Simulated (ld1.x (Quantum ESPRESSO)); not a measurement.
# F (Z = 9) PAW: all-electron and pseudo phase curves

F (Z = 9), PAW, made with ld1.x (Quantum ESPRESSO) 7.5 (BP86, scalar-relativistic). Core [He], reference 2s1 2p6. Waves: 2s (bound): rcut 0.50, rcutus 0.60 bohr; 2s channel at -1.8 Ry: rcut 0.50, rcutus 0.60 bohr; 2p (bound): rcut 1.55, rcutus 2.05 bohr; 2p channel at -0.2 Ry: rcut 1.55, rcutus 2.05 bohr; 3d channel at 0.15 Ry: rcut 1.85, rcutus 2.10 bohr. Local part: all-electron potential smoothed inside 1.15 bohr (lloc = -1). Core correction: a·sin(br)/r model core inside 0.60 bohr. Augmentation charge: BESSEL, radius 0.55 bohr.

The phase is arctan(r·u′/u) with u = r·R(r), unwrapped; energies in Ry, scanned from -4 to 5 Ry. A pole is an energy at which the radial function vanishes at the test radius. The pseudo phase is shifted by a multiple of π to meet the all-electron one at the reference energy, and phase errors are pseudo minus all-electron; the curves can meet again beyond the range given. Levels narrower than the energy grid can be missing from the lists of poles.

Q: For each channel, where are the poles, and over which energies does the pseudopotential scatter like the atom?

A:

```json
{"channel": "s", "radius (bohr)": "2.30", "reference energy (Ry)": "-2.24", "poles, all-electron": "-2.11, 4.77", "poles, pseudo": "-2.11, 4.75", "unbroken range about the reference energy with phases within 0.05 rad": "the whole range", "phase error 1 Ry above the reference energy (rad)": "-0.000"}
{"channel": "p", "radius (bohr)": "2.30", "reference energy (Ry)": "-0.86", "poles, all-electron": "-0.64", "poles, pseudo": "-0.64, 3.20", "unbroken range about the reference energy with phases within 0.05 rad": "below 1.1", "phase error 1 Ry above the reference energy (rad)": "-0.000"}
{"channel": "d", "radius (bohr)": "2.30", "reference energy (Ry)": "0.15", "poles, all-electron": "4.25", "poles, pseudo": "4.35", "unbroken range about the reference energy with phases within 0.05 rad": "the whole range", "phase error 1 Ry above the reference energy (rad)": "+0.001"}
```

Phases in the d channel:

| E (Ry) | all-electron | pseudo |
| --- | --- | --- |
| -4.00 | 1.374 | 1.374 |
| -3.52 | 1.364 | 1.364 |
| -3.04 | 1.352 | 1.352 |
| -2.56 | 1.338 | 1.338 |
| -2.08 | 1.321 | 1.321 |
| -1.60 | 1.299 | 1.299 |
| -1.12 | 1.272 | 1.272 |
| -0.64 | 1.235 | 1.235 |
| -0.16 | 1.183 | 1.183 |
| 0.32 | 1.102 | 1.102 |
| 0.80 | 0.961 | 0.961 |
| 1.28 | 0.663 | 0.665 |
| 1.76 | -0.026 | -0.018 |
| 2.24 | -0.831 | -0.821 |
| 2.72 | -1.212 | -1.203 |
| 3.20 | -1.388 | -1.379 |
| 3.68 | -1.489 | -1.480 |
| 4.16 | -1.559 | -1.549 |
| 4.64 | -1.616 | -1.603 |

The calculation behind this took 2.2 s of wall time on one thread (processor not recorded).
